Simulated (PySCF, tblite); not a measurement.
Isomers of C7H7N2P, one GFN2-xTB conformer each. Single-point energies are computed at PBE0/pcSseg-1 (PySCF, gas phase, no added dispersion term), electronic only.

```
         SMILES  GFN2-xTB relative energy (kcal/mol)
 Cc1nn2ccccc2p1                                  0.0
N#Cc1pccn1C1CC1                                 33.0
 C#Cc1pcnn1CC=C                                 66.0
```

Conformers: `[N:1]#[C:2][c:3]1[p:4][cH:5][cH:6][n:7]1[CH:8]1[CH2:9][CH2:10]1` with C6–N7–C8–C9 38°; `[CH:1]#[C:2][c:3]1[p:4][cH:5][n:6][n:7]1[CH2:8][CH:9]=[CH2:10]` with N6–N7–C8–C9 -95°, N7–C8–C9–C10 -119°.

Task: What does PBE0/pcSseg-1 give for the same structures?

Result: 
| SMILES | PBE0/pcSseg-1 E (Eh) | PBE0/pcSseg-1 (kcal/mol) | GFN2-xTB (kcal/mol) | point group |
| --- | --- | --- | --- | --- |
| Cc1nn2ccccc2p1 | -721.16699 | 0.0 | 0.0 | Cs |
| N#Cc1pccn1C1CC1 | -721.12219 | 28.1 | 33.0 | near Cs |
| C#Cc1pcnn1CC=C | -721.05856 | 68.0 | 66.0 | C1 |

Both levels put the same isomer lowest; measured from each level's own lowest isomer, the values differ by up to 4.9 kcal/mol (N#Cc1pccn1C1CC1: 33.0 against 28.1). As drawn, the highest has a C≡C bond and a C=C bond outside aromatic rings, which the lowest lacks.

Task: Which frontier levels, dipoles and rotational constants go with these structures?

Result: 
| SMILES | HOMO (eV, PBE0/pcSseg-1) | LUMO (eV) | dipole (D) | A, B, C (MHz) |
| --- | --- | --- | --- | --- |
| Cc1nn2ccccc2p1 | -5.98 | -1.35 | 2.31 | 2857, 945.7, 713.6 |
| N#Cc1pccn1C1CC1 | -6.90 | -1.60 | 5.74 | 1701, 1052, 685.0 |
| C#Cc1pcnn1CC=C | -6.82 | -1.45 | 2.51 | 1817, 995.5, 702.1 |

Task: What happens when harmonic zero-point energies from GFN2-xTB frequencies are added?

Result: 
```
         SMILES  ZPE (kcal/mol)  electronic (kcal/mol)  with ZPE (kcal/mol)
 Cc1nn2ccccc2p1            79.1                    0.0                  0.0
N#Cc1pccn1C1CC1            78.7                   28.1                 27.7
 C#Cc1pcnn1CC=C            76.6                   68.0                 65.5
```

The zero-point energies span 2.5 kcal/mol. The order is unchanged.

Wall times with 17 atoms in the input, where recorded: PBE0/pcSseg-1 NMR shielding in PySCF (3 runs), 37 to 42 s each. They ran on one thread of Arm Neoverse V1 (where recorded). Some hosts were shared with other jobs, which can slow a run.
